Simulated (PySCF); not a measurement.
PySCF input file for Al(Cl)(F)(SMe) (CH₃AlClFS), SMILES C[S][Al]([F])[Cl], M06-2X/def2-TZVP. Coordinates come from a PBE0-D3(BJ)/def2-SVP optimisation. The structure was generated by enumeration; whether it is a known compound was not checked. Other conformers were not sampled.

```python
import numpy as np
from pyscf import gto, scf, dft, lo
from pyscf.data import radii
from pyscf.prop.polarizability import rks as pol

mol = gto.M(
    atom='''
    Al    0.28392870   -0.39147707   -0.00000000
    Cl   -0.45621679   -2.33658575   -0.00000000
    F     1.92700302   -0.14563661    0.00000000
    S    -1.00818628    1.32593284    0.00000000
    C     0.23753566    2.67374869   -0.00000000
    H     1.26424174    2.28624937   -0.00000000
    H     0.08155498    3.28911114    0.89559231
    H     0.08155498    3.28911114   -0.89559232
    ''',
    basis='def2-TZVP',
    charge=0,
    spin=0,
    symmetry=True,
    max_memory=1600,
    verbose=4,
)
mf = dft.RKS(mol, xc='m06-2x').density_fit(auxbasis='def2-universal-jkfit')
mf.grids.level = 4
mf.conv_tol = 1e-10
mf.max_cycle = 100
mf.kernel()
mf.analyze()

# [left out here: the lines that compute and print the populations, bond orders and multipoles]
```

It prints:

```
PySCF version 2.14.0

[INPUT] verbose = 4
[INPUT] num. atoms = 8
[INPUT] num. electrons = 64
[INPUT] charge = 0
[INPUT] spin (= nelec alpha-beta = 2S) = 0
[INPUT] symmetry True subgroup None
[INPUT] Mole.unit = angstrom
[INPUT] Symbol           X                Y                Z      unit          X                Y                Z       unit  Magmom
[INPUT]  1 Al     0.283928700000  -0.391477070000   0.000000000000 AA    0.536547481904  -0.739784446347   0.000000000000 Bohr   0.0
[INPUT]  2 Cl    -0.456216790000  -2.336585750000   0.000000000000 AA   -0.862124786528  -4.415507134061   0.000000000000 Bohr   0.0
[INPUT]  3 F      1.927003020000  -0.145636610000   0.000000000000 AA    3.641507949010  -0.275213306610   0.000000000000 Bohr   0.0
[INPUT]  4 S     -1.008186280000   1.325932840000   0.000000000000 AA   -1.905195951744   2.505649927167   0.000000000000 Bohr   0.0
[INPUT]  5 C      0.237535660000   2.673748690000   0.000000000000 AA    0.448877342218   5.052652750015   0.000000000000 Bohr   0.0
[INPUT]  6 H      1.264241740000   2.286249370000   0.000000000000 AA    2.389070643844   4.320385161759   0.000000000000 Bohr   0.0
[INPUT]  7 H      0.081554980000   3.289111140000   0.895592310000 AA    0.154116576294   6.215519247856   1.692424185167 Bohr   0.0
[INPUT]  8 H      0.081554980000   3.289111140000  -0.895592320000 AA    0.154116576294   6.215519247856  -1.692424204064 Bohr   0.0

nuclear repulsion = 327.541382552045
point group symmetry = Cs
symmetry origin: [ 8.85809034e-10  2.36215769e-09 -2.95269708e-10]
symmetry axis x: [ 1.00000000e+00  1.78528210e-09 -1.49326116e-11]
symmetry axis y: [ 1.7852821e-09 -1.0000000e+00  1.7195325e-10]
symmetry axis z: [1.49326113e-11 1.71953249e-10 1.00000000e+00]
num. orbitals of irrep A' = 128
num. orbitals of irrep A" = 63
number of shells = 73
number of NR pGTOs = 305
number of NR cGTOs = 191
basis = def2-TZVP
ecp = {}


[settings echo left out]
init E= -1240.95786010147
[...]
MO #136 (A' #91), energy= 2.39454423726626 occ= 0
MO #137 (A" #46), energy= 2.40785843239649 occ= 0
MO #138 (A' #92), energy= 2.42599715354298 occ= 0
MO #139 (A" #47), energy= 2.43819538566378 occ= 0
MO #140 (A' #93), energy= 2.49752387310198 occ= 0
MO #141 (A' #94), energy= 2.54387922803801 occ= 0
MO #142 (A" #48), energy= 2.5461793722607 occ= 0
MO #143 (A' #95), energy= 2.59758990271022 occ= 0
MO #144 (A" #49), energy= 2.63253591119169 occ= 0
MO #145 (A' #96), energy= 2.67623845081718 occ= 0
MO #146 (A' #97), energy= 2.72839316211625 occ= 0
MO #147 (A' #98), energy= 2.83184651292444 occ= 0
MO #148 (A' #99), energy= 2.87488523498719 occ= 0
MO #149 (A' #100), energy= 2.9740857555359 occ= 0
MO #150 (A" #50), energy= 3.04642058889727 occ= 0
MO #151 (A' #101), energy= 3.18476474829357 occ= 0
MO #152 (A" #51), energy= 3.31450103351267 occ= 0
MO #153 (A" #52), energy= 3.31703988313617 occ= 0
MO #154 (A' #102), energy= 3.34760955886551 occ= 0
MO #155 (A" #53), energy= 3.35788412173302 occ= 0
MO #156 (A' #103), energy= 3.47966402568677 occ= 0
MO #157 (A" #54), energy= 3.52054862306827 occ= 0
MO #158 (A' #104), energy= 3.53150852139151 occ= 0
MO #159 (A' #105), energy= 3.55593562323049 occ= 0
MO #160 (A' #106), energy= 3.60978271066189 occ= 0
MO #161 (A' #107), energy= 3.72182134067403 occ= 0
MO #162 (A' #108), energy= 4.02907552837088 occ= 0
MO #163 (A" #55), energy= 4.17029195587255 occ= 0
MO #164 (A' #109), energy= 4.17650729598098 occ= 0
MO #165 (A' #110), energy= 4.34830889010901 occ= 0
MO #166 (A' #111), energy= 6.90376868015205 occ= 0
MO #167 (A" #56), energy= 6.9116655300495 occ= 0
MO #168 (A' #112), energy= 6.92586228673211 occ= 0
MO #169 (A" #57), energy= 6.9298145880824 occ= 0
MO #170 (A" #58), energy= 6.93027202955645 occ= 0
MO #171 (A' #113), energy= 6.9312252598019 occ= 0
MO #172 (A' #114), energy= 6.93295127992412 occ= 0
MO #173 (A' #115), energy= 7.78404636273018 occ= 0
MO #174 (A" #59), energy= 8.34427146124253 occ= 0
MO #175 (A' #116), energy= 8.37609274346701 occ= 0
MO #176 (A" #60), energy= 8.52070336945327 occ= 0
MO #177 (A' #117), energy= 8.62057930711439 occ= 0
MO #178 (A' #118), energy= 8.67686184945394 occ= 0
MO #179 (A" #61), energy= 8.96378152331922 occ= 0
MO #180 (A' #119), energy= 9.22425791087684 occ= 0
MO #181 (A" #62), energy= 9.23462921466027 occ= 0
MO #182 (A' #120), energy= 9.36085638584694 occ= 0
MO #183 (A' #121), energy= 9.55710784226098 occ= 0
MO #184 (A' #122), energy= 9.73740809354724 occ= 0
MO #185 (A" #63), energy= 10.8040900853012 occ= 0
MO #186 (A' #123), energy= 10.8520576034587 occ= 0
MO #187 (A' #124), energy= 11.0917739961985 occ= 0
MO #188 (A' #125), energy= 19.073099191333 occ= 0
MO #189 (A' #126), energy= 22.1894682189085 occ= 0
MO #190 (A' #127), energy= 24.9938351031655 occ= 0
MO #191 (A' #128), energy= 57.0247076999913 occ= 0
 ** Mulliken pop on meta-lowdin orthogonal AOs  **
 ** Mulliken pop  **
pop of  0 Al 1s           1.99997
pop of  0 Al 2s           1.99931
pop of  0 Al 3s           0.65308
pop of  0 Al 4s           0.01076
pop of  0 Al 5s           0.00025
pop of  0 Al 2px          1.99990
pop of  0 Al 2py          1.99989
pop of  0 Al 2pz          1.99984
pop of  0 Al 3px          0.39159
pop of  0 Al 3py          0.48759
pop of  0 Al 3pz          0.33186
pop of  0 Al 4px          0.01350
pop of  0 Al 4py          0.01321
pop of  0 Al 4pz          0.00272
pop of  0 Al 5px          0.00103
pop of  0 Al 5py          0.00120
pop of  0 Al 5pz          0.00058
pop of  0 Al 6px          0.00071
pop of  0 Al 6py          0.00041
pop of  0 Al 6pz          0.00008
pop of  0 Al 3dxy         0.01201
pop of  0 Al 3dyz         0.01335
pop of  0 Al 3dz^2        0.00245
pop of  0 Al 3dxz         0.01422
pop of  0 Al 3dx2-y2      0.00741
pop of  0 Al 4dxy         0.00352
pop of  0 Al 4dyz         0.00044
pop of  0 Al 4dz^2        0.00046
pop of  0 Al 4dxz         0.00066
pop of  0 Al 4dx2-y2      0.00409
pop of  0 Al 4f-3         0.00229
pop of  0 Al 4f-2         0.00037
pop of  0 Al 4f-1         0.00073
pop of  0 Al 4f+0         0.00134
pop of  0 Al 4f+1         0.00041
pop of  0 Al 4f+2         0.00063
pop of  0 Al 4f+3         0.00164
pop of  1 Cl 1s           1.99999
pop of  1 Cl 2s           1.99975
pop of  1 Cl 3s           1.81654
pop of  1 Cl 4s           0.00079
pop of  1 Cl 5s           0.00023
pop of  1 Cl 2px          1.99998
pop of  1 Cl 2py          1.99997
pop of  1 Cl 2pz          1.99998
pop of  1 Cl 3px          1.88029
pop of  1 Cl 3py          1.70099
pop of  1 Cl 3pz          1.88785
pop of  1 Cl 4px          0.00073
pop of  1 Cl 4py          0.00109
pop of  1 Cl 4pz          0.00067
pop of  1 Cl 5px          0.00013
pop of  1 Cl 5py          0.00040
pop of  1 Cl 5pz          0.00007
pop of  1 Cl 6px          0.00007
pop of  1 Cl 6py          0.00010
pop of  1 Cl 6pz          0.00005
pop of  1 Cl 3dxy         0.00582
pop of  1 Cl 3dyz         0.00369
pop of  1 Cl 3dz^2        0.00257
pop of  1 Cl 3dxz         0.00058
pop of  1 Cl 3dx2-y2      0.00637
pop of  1 Cl 4dxy         0.00040
pop of  1 Cl 4dyz         0.00037
pop of  1 Cl 4dz^2        0.00013
pop of  1 Cl 4dxz         0.00008
pop of  1 Cl 4dx2-y2      0.00046
pop of  1 Cl 4f-3         0.00035
pop of  1 Cl 4f-2         0.00010
pop of  1 Cl 4f-1         0.00026
pop of  1 Cl 4f+0         0.00011
pop of  1 Cl 4f+1         0.00005
pop of  1 Cl 4f+2         0.00012
pop of  1 Cl 4f+3         0.00055
pop of  2 F 1s            1.99999
pop of  2 F 2s            1.83400
pop of  2 F 3s            0.00174
pop of  2 F 4s            0.00019
pop of  2 F 5s            0.00003
pop of  2 F 2px           1.85864
pop of  2 F 2py           1.92644
pop of  2 F 2pz           1.91174
pop of  2 F 3px           0.00099
pop of  2 F 3py           0.00224
pop of  2 F 3pz           0.00226
pop of  2 F 4px           0.00130
pop of  2 F 4py           0.00039
pop of  2 F 4pz           0.00032
pop of  2 F 3dxy          0.00160
pop of  2 F 3dyz          0.00004
pop of  2 F 3dz^2         0.00088
pop of  2 F 3dxz          0.00165
pop of  2 F 3dx2-y2       0.00268
pop of  2 F 4dxy          0.00025
pop of  2 F 4dyz          0.00001
pop of  2 F 4dz^2         0.00015
pop of  2 F 4dxz          0.00026
pop of  2 F 4dx2-y2       0.00048
pop of  2 F 4f-3          0.00004
pop of  2 F 4f-2          0.00000
pop of  2 F 4f-1          0.00000
pop of  2 F 4f+0          0.00001
pop of  2 F 4f+1          0.00003
pop of  2 F 4f+2          0.00002
pop of  2 F 4f+3          0.00006
pop of  3 S 1s            1.99999
pop of  3 S 2s            1.99973
pop of  3 S 3s            1.67418
pop of  3 S 4s            0.00191
pop of  3 S 5s            0.00024
pop of  3 S 2px           1.99995
pop of  3 S 2py           1.99994
pop of  3 S 2pz           1.99997
pop of  3 S 3px           1.48794
pop of  3 S 3py           1.19069
pop of  3 S 3pz           1.80057
pop of  3 S 4px           0.00122
pop of  3 S 4py           0.00523
pop of  3 S 4pz           0.00232
pop of  3 S 5px           0.00041
pop of  3 S 5py           0.00057
pop of  3 S 5pz           0.00023
pop of  3 S 6px           0.00010
pop of  3 S 6py           0.00018
pop of  3 S 6pz           0.00009
pop of  3 S 3dxy          0.01312
pop of  3 S 3dyz          0.00329
pop of  3 S 3dz^2         0.00547
pop of  3 S 3dxz          0.00469
pop of  3 S 3dx2-y2       0.00340
pop of  3 S 4dxy          0.00054
pop of  3 S 4dyz          0.00031
pop of  3 S 4dz^2         0.00021
pop of  3 S 4dxz          0.00029
pop of  3 S 4dx2-y2       0.00037
pop of  3 S 4f-3          0.00005
pop of  3 S 4f-2          0.00006
pop of  3 S 4f-1          0.00036
pop of  3 S 4f+0          0.00049
pop of  3 S 4f+1          0.00040
pop of  3 S 4f+2          0.00005
pop of  3 S 4f+3          0.00056
pop of  4 C 1s            1.99995
pop of  4 C 2s            1.06756
pop of  4 C 3s            0.00205
pop of  4 C 4s            0.00151
pop of  4 C 5s            0.00005
pop of  4 C 2px           1.07531
pop of  4 C 2py           1.05028
pop of  4 C 2pz           1.16022
pop of  4 C 3px           0.00207
pop of  4 C 3py           0.00208
pop of  4 C 3pz           0.00160
pop of  4 C 4px           0.00084
pop of  4 C 4py           0.00038
pop of  4 C 4pz           0.00039
pop of  4 C 3dxy          0.00223
pop of  4 C 3dyz          0.00152
pop of  4 C 3dz^2         0.00167
pop of  4 C 3dxz          0.00086
pop of  4 C 3dx2-y2       0.00069
pop of  4 C 4dxy          0.00005
pop of  4 C 4dyz          0.00026
pop of  4 C 4dz^2         0.00015
pop of  4 C 4dxz          0.00001
pop of  4 C 4dx2-y2       0.00040
pop of  4 C 4f-3          0.00037
pop of  4 C 4f-2          0.00001
pop of  4 C 4f-1          0.00116
pop of  4 C 4f+0          0.00001
pop of  4 C 4f+1          0.00018
pop of  4 C 4f+2          0.00008
pop of  4 C 4f+3          0.00031
pop of  5 H 1s            0.85493
pop of  5 H 2s            0.00431
pop of  5 H 3s            0.00270
pop of  5 H 2px           0.00075
pop of  5 H 2py           0.00015
pop of  5 H 2pz           0.00002
pop of  6 H 1s            0.85707
pop of  6 H 2s            0.00447
pop of  6 H 3s            0.00272
pop of  6 H 2px           0.00007
pop of  6 H 2py           0.00025
pop of  6 H 2pz           0.00049
pop of  7 H 1s            0.85707
pop of  7 H 2s            0.00447
pop of  7 H 3s            0.00272
pop of  7 H 2px           0.00007
pop of  7 H 2py           0.00025
pop of  7 H 2pz           0.00049
 [note: PySCF takes these on meta-Lowdin orbitals]
 ** Mulliken atomic charges  **
charge of    0Al =      1.02651
charge of    1Cl =     -0.31166
charge of    2F =     -0.54847
charge of    3S =     -0.19911
charge of    4C =     -0.37425
charge of    5H =      0.13714
charge of    6H =      0.13492
charge of    7H =      0.13492
Dipole moment(X, Y, Z, Debye):  0.13284,  1.89037, -0.00000
Mulliken charges [ 0.6142 -0.2079 -0.3472 -0.1685 -0.387   0.1722  0.1621  0.1621] spin [0. 0. 0. 0. 0. 0. 0. 0.]
lowdin charges [-0.5923  0.323  -0.0348  0.435  -0.4827  0.1229  0.1145  0.1145] spin [0. 0. 0. 0. 0. 0. 0. 0.]
meta_lowdin charges [ 1.0265 -0.3117 -0.5485 -0.1991 -0.3743  0.1371  0.1349  0.1349] spin [0. 0. 0. 0. 0. 0. 0. 0.]
IAO charges [ 1.1417 -0.3458 -0.5859 -0.2188 -0.483   0.1631  0.1643  0.1643] spin [0. 0. 0. 0. 0. 0. 0. 0.]
bond order Al1-Cl2: Mayer 1.250, Wiberg (Lowdin) 2.051
bond order Al1-F3: Mayer 1.064, Wiberg (Lowdin) 1.676
bond order Al1-S4: Mayer 1.337, Wiberg (Lowdin) 1.739
bond order Al1-C5: Mayer 0.034, Wiberg (Lowdin) 0.228
bond order S4-C5: Mayer 0.956, Wiberg (Lowdin) 1.389
bond order C5-H6: Mayer 0.949, Wiberg (Lowdin) 0.920
bond order C5-H7: Mayer 0.953, Wiberg (Lowdin) 0.940
bond order C5-H8: Mayer 0.953, Wiberg (Lowdin) 0.940
dipole / D [ 0.1328  1.8904 -0.    ] traceless quadrupole (Buckingham) / D A [[-8.5346  2.2842 -0.    ]
 [ 2.2842  4.4025 -0.    ]
 [-0.     -0.      4.1321]]
ESP charges [ 0.7742 -0.2414 -0.3603 -0.3372 -0.1361  0.0718  0.1145  0.1145]
Isotropic polarizability 64.6758227617
Polarizability anisotropy 32.9345629108
```

The run converged.
